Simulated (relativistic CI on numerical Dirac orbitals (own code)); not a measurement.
Level scheme of Np⁴³⁺

Computed by Dirac-Coulomb-Breit CI, separate exchange-only KLI orbitals for each configuration, QED by a radiative potential, unscaled Slater integrals (own radial code, finite nucleus).

Configuration list (outside the closed core [Ar] 3d10): 4s2 4p6 4d10 4f4, 4s2 4p6 4d9 4f5, 4s2 4p6 4d10 4f3 5s, 4s2 4p5 4d10 4f5, 4s2 4p6 4d10 4f3 5p, 4s2 4p6 4d10 4f2 5s2, 4s 4p6 4d10 4f5, 4s2 4p6 4d10 4f2 5s 5p, 4s2 4p6 4d10 4f3 5d, 4s2 4p6 4d9 4f4 5s, 4s2 4p6 4d10 4f2 5p2, 4s2 4p6 4d10 4f2 5s 5d, 4s2 4p6 4d9 4f3 5s2, 4s2 4p6 4d10 4f3 5f, 4s2 4p6 4d10 4f2 5p 5d, 4s2 4p6 4d10 4f3 5g, 4p6 4d10 4f6, 4s2 4p6 4d10 4f3 6s, 4s2 4p6 4d10 4f3 6p, 4s2 4p6 4d10 4f3 6d. Levels of other configurations are missing.

| No. | Configuration | Term | J | E (eV) | % | Next component (%) | Landé g | jj configuration (%) |
| --- | --- | --- | --- | --- | --- | --- | --- | --- |
| 41 | 4s2 4p6 4d10 4f4 | 3H | 4 | 38.9524 | 30 | 23 1G | 0.998 | 4f5/2^2 4f7/2^2 (62) |
| 42 | 4s2 4p6 4d10 4f4 | 3M | 10 | 39.0627 | 55 | 45 1N | 1.049 | 4f5/2^2 4f7/2^2 (93) |
| 43 | 4s2 4p6 4d10 4f4 | 3H | 4 | 40.3782 | 39 | 24 3F | 1.097 | 4f5/2^2 4f7/2^2 (95) |
| 44 | 4s2 4p6 4d10 4f4 | 3K | 6 | 40.7338 | 39 | 39 5G | 1.084 | 4f5/2^2 4f7/2^2 (84) |
| 45 | 4s2 4p6 4d10 4f4 | 3H | 5 | 41.8228 | 53 | 20 3G | 1.043 | 4f5/2^2 4f7/2^2 (93) |
| 46 | 4s2 4p6 4d10 4f4 | 3I | 5 | 42.1004 | 41 | 22 5F | 1.051 | 4f5/2^2 4f7/2^2 (52) |
| 47 | 4s2 4p6 4d10 4f4 | 3G | 4 | 42.4557 | 54 | 17 3H | 1.037 | 4f5/2^2 4f7/2^2 (83) |
| 48 | 4s2 4p6 4d10 4f4 | 3G | 3 | 42.4733 | 39 | 33 3F | 0.998 | 4f5/2^2 4f7/2^2 (82) |
| 49 | 4s2 4p6 4d10 4f4 | 3K | 7 | 42.4748 | 56 | 29 5I | 1.042 | 4f5/2 4f7/2^3 (89) |
| 50 | 4s2 4p6 4d10 4f4 | 3F | 2 | 43.4392 | 35 | 30 5D | 1.061 | 4f5/2^2 4f7/2^2 (81) |
| 51 | 4s2 4p6 4d10 4f4 | 5I | 8 | 43.7379 | 31 | 23 1L | 1.072 | 4f5/2 4f7/2^3 (59) |
| 52 | 4s2 4p6 4d10 4f4 | 5D | 3 | 43.8305 | 32 | 26 3F | 1.129 | 4f5/2^2 4f7/2^2 (74) |
| 53 | 4s2 4p6 4d10 4f4 | 1L | 8 | 44.7193 | 50 | 33 3K | 1.060 | 4f5/2^2 4f7/2^2 (71) |
| 54 | 4s2 4p6 4d10 4f4 | 5D | 0 | 44.9080 | 53 | 24 3P |  | 4f5/2^2 4f7/2^2 (89) |
| 55 | 4s2 4p6 4d10 4f4 | 3K | 7 | 45.5312 | 61 | 35 3I | 1.054 | 4f5/2^2 4f7/2^2 (95) |
| 56 | 4s2 4p6 4d10 4f4 | 3F | 3 | 47.4415 | 46 | 26 3D | 1.101 | 4f5/2^2 4f7/2^2 (64) |
| 57 | 4s2 4p6 4d10 4f4 | 3H | 5 | 47.5282 | 46 | 34 3G | 1.068 | 4f5/2^2 4f7/2^2 (68) |
| 58 | 4s2 4p6 4d10 4f4 | 3H | 6 | 47.6054 | 34 | 30 1I | 1.065 | 4f5/2^2 4f7/2^2 (69) |
| 59 | 4s2 4p6 4d10 4f4 | 3G | 4 | 47.8662 | 43 | 18 1G | 1.042 | 4f5/2 4f7/2^3 (50) |
| 60 | 4s2 4p6 4d10 4f4 | 3L | 9 | 48.4286 | 71 | 29 3M | 1.076 | 4f5/2 4f7/2^3 (100) |
| 61 | 4s2 4p6 4d10 4f4 | 3P | 2 | 48.4749 | 41 | 27 3F | 1.260 | 4f5/2 4f7/2^3 (82) |
| 62 | 4s2 4p6 4d10 4f4 | 3D | 1 | 48.4780 | 51 | 36 3P | 0.797 | 4f5/2 4f7/2^3 (88) |
| 63 | 4s2 4p6 4d10 4f4 | 3G | 4 | 48.7248 | 37 | 22 3H | 1.031 | 4f5/2 4f7/2^3 (50) |
| 64 | 4s2 4p6 4d10 4f4 | 3I | 5 | 49.5117 | 30 | 15 3G | 1.074 | 4f5/2 4f7/2^3 (85) |
| 65 | 4s2 4p6 4d10 4f4 | 3H | 6 | 49.7452 | 46 | 31 3I | 1.086 | 4f5/2 4f7/2^3 (66) |
| 66 | 4s2 4p6 4d10 4f4 | 3F | 3 | 49.7644 | 42 | 34 3D | 1.162 | 4f5/2 4f7/2^3 (78) |
| 67 | 4s2 4p6 4d10 4f4 | 3F | 2 | 50.1146 | 32 | 29 3P | 1.101 | 4f5/2^2 4f7/2^2 (67) |
| 68 | 4s2 4p6 4d10 4f4 | 3P | 1 | 50.8250 | 49 | 32 3D | 1.159 | 4f5/2^2 4f7/2^2 (73) |
| 69 | 4s2 4p6 4d10 4f4 | 3I | 7 | 52.0766 | 47 | 44 1K | 1.055 | 4f5/2 4f7/2^3 (96) |
| 70 | 4s2 4p6 4d10 4f4 | 3F | 4 | 52.5485 | 25 | 23 3H | 1.103 | 4f5/2 4f7/2^3 (56) |
| 71 | 4s2 4p6 4d10 4f4 | 1N | 10 | 53.0128 | 55 | 45 3M | 1.039 | 4f5/2 4f7/2^3 (93) |
| 72 | 4s2 4p6 4d10 4f4 | 1G | 4 | 54.2870 | 45 | 30 3F | 1.048 | 4f5/2 4f7/2^3 (72) |
| 73 | 4s2 4p6 4d10 4f4 | 3H | 6 | 54.5091 | 41 | 24 5G | 1.121 | 4f5/2 4f7/2^3 (60) |
| 74 | 4s2 4p6 4d10 4f4 | 1D | 2 | 54.8254 | 40 | 21 3F | 1.033 | 4f5/2 4f7/2^3 (62) |
| 75 | 4s2 4p6 4d10 4f4 | 3H | 4 | 55.3976 | 25 | 21 3F | 1.110 | 4f5/2 4f7/2^3 (69) |
| 76 | 4s2 4p6 4d10 4f4 | 1I | 6 | 55.6090 | 35 | 32 3H | 1.044 | 4f5/2 4f7/2^3 (89) |
| 77 | 4s2 4p6 4d10 4f4 | 3H | 5 | 55.6903 | 39 | 27 3G | 1.084 | 4f5/2 4f7/2^3 (79) |
| 78 | 4s2 4p6 4d10 4f4 | 3G | 3 | 55.7392 | 55 | 30 3F | 0.904 | 4f5/2 4f7/2^3 (83) |
| 79 | 4s2 4p6 4d10 4f4 | 3G | 5 | 56.4532 | 53 | 30 3H | 1.099 | 4f5/2 4f7/2^3 (72) |
| 80 | 4s2 4p6 4d10 4f4 | 1D | 2 | 57.1221 | 38 | 33 3F | 0.988 | 4f5/2^2 4f7/2^2 (51) |
| 81 | 4s2 4p6 4d10 4f4 | 3F | 3 | 58.2694 | 33 | 30 3G | 1.087 | 4f5/2 4f7/2^3 (84) |
| 82 | 4s2 4p6 4d10 4f4 | 1L | 8 | 58.6001 | 47 | 47 3K | 1.055 | 4f5/2 4f7/2^3 (85) |
| 83 | 4s2 4p6 4d10 4f4 | 3H | 6 | 59.7509 | 47 | 38 1I | 1.072 | 4f5/2^2 4f7/2^2 (73) |
| 84 | 4s2 4p6 4d10 4f4 | 3K | 8 | 60.0469 | 49 | 21 1L | 1.085 | 4f7/2^4 (81) |
| 85 | 4s2 4p6 4d10 4f4 | 3F | 4 | 60.0881 | 43 | 33 1G | 1.078 | 4f5/2^2 4f7/2^2 (51) |

Energies count from the lowest computed level. Filled j subshells are mostly left out of the jj labels.

The mean weight of the leading LS term, summed over parents, in these 45 levels is 43 %, and that of the leading jj configuration (from the same eigenvectors) 76 %, so the LS labels are nominal.

At this charge energies of transitions that change n are usually good to better than 1 %, and those within a shell (Δn = 0) to a few per cent.

LS names give the leading component of a level, which can be under half, so a name can repeat, a term be missing and a line seem to break the LS rules.

Time and hardware: the calculation behind this took 14 s of wall time on one thread (processor not recorded).
